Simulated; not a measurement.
Q: Species: Cn. Configuration: [Rn] 5f13.5 6d10 7s2 7p0.5 (fractional occupations, a model configuration). Method: Dirac Kohn-Sham, PBEsol, spin-unpolarised, spherical densities, point nucleus; open shells are shared between the two j in proportion to 2j + 1; computed with a radial shooting solver on a logarithmic mesh with Libxc functionals.

Spin-orbit splittings of the eigenvalues, e(l+1/2) - e(l-1/2), with zeta = 2 splitting/(2l+1) and mean radii in bohr:

| shell | occ. | splitting (eV) | zeta (eV) | <r> j=l-1/2 | <r> j=l+1/2 |
|---|---|---|---|---|---|
| 2p | 6 | 10900 | 7268 | 0.03115 | 0.04462 |
| 3p | 6 | 2637 | 1758 | 0.09850 | 0.1225 |
| 3d | 10 | 447.2 | 178.9 | 0.1044 | 0.1109 |
| 4p | 6 | 750.9 | 500.6 | 0.2243 | 0.2682 |
| 4d | 10 | 120.3 | 48.13 | 0.2596 | 0.2712 |
| 4f | 14 | 35.38 | 10.11 | 0.2504 | 0.2558 |
| 5p | 6 | 215.3 | 143.5 | 0.4602 | 0.5463 |
| 5d | 10 | ? | ? | 0.5776 | 0.6032 |
| 5f | 13.5 | 6.389 | 1.825 | 0.6994 | 0.7160 |
| 6p | 6 | 45.08 | 30.05 | 0.9871 | 1.222 |
| 6d | 10 | 3.402 | 1.361 | 1.621 | 1.764 |
| 7p | 0.5 | 2.575 | 1.716 | 3.137 | 5.026 |

Estimate the 5d splitting.

A: 30.28 eV (zeta = 12.11 eV).

Timing: the run behind this took 0.23 s of wall time on one thread (processor not recorded).
